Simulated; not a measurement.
A set of 12 reactions (group exchange), with CCSD(T)/CBS values in kJ/mol:

```
                                                                                         reaction      ΔE
                                                `COC[SiH2]O` + `COBBr` → `COB(C)Br` + `OC[SiH2]O`   -97.5
          `[CH3][AlH][O][SiH2][GaH2]` + `CC[SiH3]` → `[SiH3]C[CH2][GaH2]` + `[CH3][AlH][O][SiH3]`    14.3
`[SiH3][SiH2][GeH2][GeH2][SiH2][GeH3]` + `C#CC` → `C#CC[SiH3]` + `[SiH3][GeH2][GeH2][SiH2][GeH3]`    16.4
                                                    `COB(N)O` + `CC(=N)N` → `NB(N)O` + `COC(C)=N`    22.4
                                            `CC=C=N` + `[SiH3][GeH3]` → `N=C=C[SiH2][GeH3]` + CH₄   -69.5
                                                           `C#CCCCCC` + CH₃OH → `CCCO` + `C#CCCC`   -11.6
                  `[CH3][AlH][O][SiH2][GaH2]` + `COCO` → `[CH3][AlH][O][SiH2]O` + `CO[CH2][GaH2]`  -129.8
                       `[SiH3][N]([SiH3])[GeH3]` + `[SnH4]` → `[SiH3][SnH3]` + `[SiH3][NH][GeH3]`    29.2
                                            `CCCC#CCCCC` + `CCC(C)C` → `CCCC(C)(C)CC` + `C#CCCCC`    14.5
                                              `CC(C)[Si]Cl` + `CCCCSC` → `CS[Si]Cl` + `CCCCC(C)C`  -127.5
               `N[SiH2]N[CH2][AlH2]` + `C[SiH2][SiH2]Cl` → `C[SiH2][SiH]([AlH2])Cl` + `CN[SiH2]N`   -25.6
                                 `C[Si](F)(F)[O][AlH2]` + `C=O` → `C[Si](F)(F)C=O` + `[OH][AlH2]`   168.5
```

Gas-phase electronic energies from the program, PBE0-D4/def2-TZVP geometries. CCSD(T)/CBS is the MP2 limit (def2-TZVPP, def2-QZVPP) plus CCSD(T) − MP2 in def2-TZVPP, frozen cores. This one scheme is used for every species. DFT in def2-TZVPP. B3LYP here is the variant with VWN-RPA as its local correlation; programs differ in this. def2 core potentials past Kr. For Br, Ga, Ge, Sn outer-core shells are correlated without core-valence functions, which leaves a few kJ/mol of doubt a bond. Scalar relativity is left out up to krypton. Each species was taken in one conformer, which may not be the lowest.

Problem. Give the mean, mean absolute and largest difference (level minus CCSD(T)/CBS, kJ/mol) for: PBE-D4, r2SCAN-D4, PBE0-D4, B3LYP-D4, ωB97M-V, PBE, B3LYP, HF/def2-TZVPP, MP2/def2-TZVPP, SCS-MP2/def2-TZVPP, CCSD(T)/def2-TZVPP, HF/def2-QZVPP, MP2/def2-QZVPP, SCS-MP2/def2-QZVPP. (An estimate is asked.)

Solution. The calculation gave: 
| level | mean | mean absolute | largest |
| --- | --- | --- | --- |
| PBE-D4 | 1.8 | 9.8 | 27.8 |
| r2SCAN-D4 | 0.9 | 4.9 | 11.7 |
| PBE0-D4 | 2.4 | 7.1 | 21.9 |
| B3LYP-D4 | 3.6 | 4.3 | 12.0 |
| ωB97M-V | 1.4 | 3.0 | 7.7 |
| PBE | 1.4 | 11.8 | 27.4 |
| B3LYP | 3.0 | 8.3 | 23.6 |
| HF/def2-TZVPP | 6.7 | 10.7 | 24.8 |
| MP2/def2-TZVPP | -1.2 | 4.4 | -10.5 |
| SCS-MP2/def2-TZVPP | 1.1 | 4.4 | 10.1 |
| CCSD(T)/def2-TZVPP | 1.4 | 1.7 | 5.5 |
| HF/def2-QZVPP | 6.9 | 11.2 | 27.0 |
| MP2/def2-QZVPP | -1.9 | 4.7 | -13.0 |
| SCS-MP2/def2-QZVPP | 0.3 | 4.2 | -10.1 |

The largest T1 diagnostic in the set is 0.015, for `C=O` (customary mark 0.02).

CCSD(T)/CBS is a level of theory with its own doubt, and the functionals carry their triple-zeta basis error, so these figures describe this set and don't rank the functionals.

Wall-clock times of runs on species here (4 to 26 atoms): PBE-D4/def2-TZVPP single point (47 runs), 0.3 to 20 s each on 2 to 6 threads, plus one NVIDIA H100 GPU for 10 of the runs; B3LYP-D4/def2-TZVPP single point (47 runs), 0.4 to 40 s each on 2 to 6 threads, plus one NVIDIA H100 GPU for 10 of the runs; B97M-V/def2-TZVPP single point (40 runs), 1 to 20 s each on 2 to 6 threads, plus one NVIDIA H100 GPU for 10 of the runs; CCSD(T)/def2-QZVPP single point (8 runs), 3.9 to 87 s each on 2 threads, plus one NVIDIA H100 GPU for 4 of the runs; PBE0-D4/def2-TZVP relaxation (47 runs), 0.85 s to 2.6 min each on 2 to 6 threads, plus one NVIDIA H100 GPU for 10 of the runs; PBE0-D4/def2-TZVP vibrational analysis (32 runs), 1.7 s to 7.8 min each on 2 to 4 threads, plus one NVIDIA H100 GPU for 2 of the runs. They ran on various AMD EPYC, Arm Neoverse and Intel Xeon processors (where recorded). Some hosts and some GPUs were shared, so the times are rough. The program was a development build.
